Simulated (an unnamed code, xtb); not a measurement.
One start, two levels: C2H8Ga2 (intended: SMILES [CH3][GaH][CH2][GaH2]), flat 2D drawing with 0.05 A of noise.

```xyz
12

C      0.2827     1.7043    -1.7370
Ga    -0.9535     0.9069    -0.3936
C     -0.2623    -0.6613     0.7048
Ga     0.5496    -2.0930     1.8550
H      1.0467     1.0062    -1.4709
H     -0.5016     2.3713    -2.0257
H      0.8544     2.2101    -2.5583
H     -2.3974     1.4030    -0.2474
H     -1.1341    -0.7468     1.1509
H      0.8349    -0.4307     0.1341
H      2.1150    -2.7519     1.6002
H     -0.4345    -2.9181     2.9881
```
Charge 0, spin multiplicity 1.

With GFN2-xTB in xtb the first stationary point (minimum) lies 147.7 kcal/mol below the start; the intended bonds are there; point group C1.

Question: What does B3LYP (VWN5)-D3(BJ)/def2-TZVP, restricted (unnamed code) give from the same start?

Answer: The same connectivity: the first stationary point (minimum) lies 159.8 kcal/mol below the start; the intended bonds are there; point group C1.
Bond lengths (Å): C1–Ga2 1.982, C1–H5 1.090, C1–H6 1.092, C1–H7 1.093, Ga2–C3 1.980, Ga2–H8 1.578, C3–Ga4 1.967, C3–H9 1.092, C3–H10 1.093, Ga4–H11 1.575, Ga4–H12 1.574; angles (°): Ga2–C1–H5 112.0, Ga2–C1–H6 110.7, Ga2–C1–H7 109.7, H5–C1–H6 109.0, H5–C1–H7 108.3, H6–C1–H7 107.0, C1–Ga2–C3 120.2, C1–Ga2–H8 120.8, C3–Ga2–H8 119.0, Ga2–C3–Ga4 114.1, Ga2–C3–H9 108.2, Ga2–C3–H10 107.2, Ga4–C3–H9 108.6, Ga4–C3–H10 107.9 (the first ones only).  Bonds are judged by distance (1.2 times the sum of covalent radii, 1.32 for bridging hydrogen, 1.5 where pieces are held stiffly; atoms across a flat four-ring of two O, N, S or halogen bridges, and doubly bridged s-block atoms, are not joined).
